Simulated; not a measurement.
Geometry optimisation, RKS B3LYP/STO-3G.

The input (input.yaml):

```yaml
crystal:
  periodic: [false, false, false]
  atoms:
    - { symbol: O, position_ang: [0.5798, -0.1386, 2.2565] }
    - { symbol: C, position_ang: [1.1885, -0.9579, 1.6859] }
    - { symbol: O, position_ang: [1.016, -1.4047, 0.4096] }
    - { symbol: Si, position_ang: [-0.0787, -0.8742, -0.6023] }
    - { symbol: C, position_ang: [-0.88573, -2.135, -1.73465] }
    - { symbol: O, position_ang: [-2.00877, -1.75626, -2.54111] }
    - { symbol: H, position_ang: [2.0582, -1.4847, 2.1674] }
    - { symbol: H, position_ang: [-1.12614, -0.14231, 0.1415] }
    - { symbol: H, position_ang: [0.64989, 0.14991, -1.51429] }
    - { symbol: H, position_ang: [-1.19094, -2.97926, -1.10324] }
    - { symbol: H, position_ang: [-0.10566, -2.55442, -2.44531] }
    - { symbol: H, position_ang: [-2.24982, -2.53698, -3.0597] }
basis:
  gaussian: { orbitals: STO-3G }
hamiltonian:
  xc: b3lyp
relax:
  f_tol: 0.015
  max_steps: 40
```

Command:

```bash
$ dft run input.yaml --threads 1 --pin off --max-ram 2048MiB --backend cpu --events-out ev --progress --plain --runs-dir out
```

Question: Where does it end, and by what steps?

Answer: The run converged. The force dipped under the threshold on the way, but the program's further checks kept it going. Limits of this set-up: minimal basis. After 16 steps the energy has fallen by 1.499 eV; O1 moved furthest, 0.86 Å.

```json
{"step": "0", "energy less start (eV)": "0.0000", "largest force component (eV/Å)": "6.391", "accepted": "yes"}
{"step": "1", "energy less start (eV)": "-1.1982", "largest force component (eV/Å)": "2.319", "accepted": "yes"}
{"step": "2", "energy less start (eV)": "-1.3545", "largest force component (eV/Å)": "0.818", "accepted": "yes"}
{"step": "3", "energy less start (eV)": "-1.3924", "largest force component (eV/Å)": "0.545", "accepted": "yes"}
{"step": "4", "energy less start (eV)": "-1.4143", "largest force component (eV/Å)": "0.224", "accepted": "yes"}
{"step": "5", "energy less start (eV)": "-1.4387", "largest force component (eV/Å)": "0.166", "accepted": "yes"}
{"step": "6", "energy less start (eV)": "-1.4490", "largest force component (eV/Å)": "1.083", "accepted": "yes"}
{"step": "7", "energy less start (eV)": "-1.4660", "largest force component (eV/Å)": "0.544", "accepted": "yes"}
{"step": "8", "energy less start (eV)": "-1.4943", "largest force component (eV/Å)": "0.288", "accepted": "yes"}
{"step": "9", "energy less start (eV)": "-1.4928", "largest force component (eV/Å)": "0.340", "accepted": "no"}
{"step": "10", "energy less start (eV)": "-1.4975", "largest force component (eV/Å)": "0.047", "accepted": "yes"}
{"step": "11", "energy less start (eV)": "-1.4981", "largest force component (eV/Å)": "0.036", "accepted": "yes"}
{"step": "12", "energy less start (eV)": "-1.4983", "largest force component (eV/Å)": "0.049", "accepted": "yes"}
{"step": "13", "energy less start (eV)": "-1.4985", "largest force component (eV/Å)": "0.010", "accepted": "yes"}
{"step": "14", "energy less start (eV)": "-1.4987", "largest force component (eV/Å)": "0.034", "accepted": "yes"}
{"step": "15", "energy less start (eV)": "-1.4985", "largest force component (eV/Å)": "0.070", "accepted": "no"}
{"step": "16", "energy less start (eV)": "-1.4987", "largest force component (eV/Å)": "0.010", "accepted": "yes"}
```

```xyz
12
Properties=species:S:1:pos:R:3
O 1.000 0.273 1.631
C 1.331 -0.936 1.542
O 0.823 -1.787 0.556
Si -0.292 -0.885 -0.459
C -0.856 -2.199 -1.704
O -1.829 -1.570 -2.622
H 2.047 -1.491 2.206
H -1.420 -0.400 0.308
H 0.382 0.199 -1.139
H -1.302 -3.063 -1.163
H 0.026 -2.600 -2.253
H -2.064 -2.354 -3.245
```

The run took 37 s on 1 thread of Intel(R) Xeon(R) Platinum 8488C (Sapphire Rapids), with other jobs on the host, peak memory 0.15 GiB.
